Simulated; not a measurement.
Reactions of BFH4O2Si (`O[SiH2]B(O)F`).

Calculated with an electronic-structure code (gas phase, PBE0-D4/def2-TZVP geometries, no zero-point term in ΔE). CCSD(T)/CBS adds triple-zeta CCSD(T) − MP2 to the extrapolated MP2 energy (def2 sets, frozen cores). This one scheme is used for every species, atoms too. Functionals use def2-TZVPP. No spin–orbit coupling; open shells (•) take unrestricted orbitals. Spin–orbit coupling would lower the free atoms: a little for B, F, O, Si. Elements past krypton have def2 core potentials. Bonds to Br, Ge, Mo are less sure, by a few kJ/mol each and by 10 to 20 or more in all where they break to atoms, as the def2 sets lack core-valence functions. Scalar relativity is left out up to krypton. Each species was taken in one conformer, which may not be the lowest.

```
                                                                              reaction  CCSD(T)/CBS(def2) (kJ/mol)
                                                     `O[SiH2]B(O)F` → `OBF` + `O[SiH]`                         153
                                             `O[SiH2]B(O)F` + H₂ → `OB(F)[SiH3]` + H₂O                           ?
                                          `O[SiH2]B(O)F` + HBr → `OB(F)[SiH2]Br` + H₂O                           ?
                                          `O[SiH2]B(O)F` → B• + F• + 4 H• + 2 O• + Si•                        3521
`O[SiH2]B(O)F` + `[F][Mo]([F])(=[S])=[S]` → `O[SiH2]B(F)F` + `[OH][Mo]([F])(=[S])=[S]`                           3
                                                        `O[SiH2]B(O)F` → `BO[SiH](O)F`                        -145
                                          `O[SiH2]B(O)F` + CH₃SH → `CSB(O)F` + silanol                         -88
                                                         `O[SiH2]B(O)F` → `O[SiH2]OBF`                        -139
                                          `O[SiH2]B(O)F` + CH₃OH → `COB(O)F` + silanol                        -154
                    `O[SiH2]B(O)F` + `[OH][GeH2][OH]` → `O[SiH2][O][GeH2][OH]` + `OBF`                           ?
```

(1) Fill in the missing values. (Best estimate.)

Largest T1 diagnostic: 0.025, for `[OH][Mo]([F])(=[S])=[S]`.

Answers

(1) Computed: `O[SiH2]B(O)F` + H₂ → `OB(F)[SiH3]` + H₂O: +59.8 kJ/mol; `O[SiH2]B(O)F` + HBr → `OB(F)[SiH2]Br` + H₂O: -21.5 kJ/mol; `O[SiH2]B(O)F` + `[OH][GeH2][OH]` → `O[SiH2][O][GeH2][OH]` + `OBF`: -162.5 kJ/mol.

Wall times of runs on species here (2 to 11 atoms): PBE0-D4/def2-TZVPP single point (20 runs), 0.05 to 6 s each on 2 to 4 threads; PBE0-D4/def2-TZVP relaxation (20 runs), 0.15 to 71 s each on 2 to 4 threads, plus one NVIDIA H100 GPU for one of the runs; CCSD(T)/def2-TZVPP single point (20 runs), 0.1 s to 3.3 min each on 2 to 4 threads, plus one NVIDIA H100 GPU for one of the runs; PBE0-D4/def2-TZVP vibrational analysis (19 runs), 0.15 s to 3 min each on 2 to 4 threads. They ran on various AMD EPYC, Arm Neoverse and Intel Xeon processors (where recorded). Some hosts and some GPUs were shared, so the times are rough. The program was a development build.
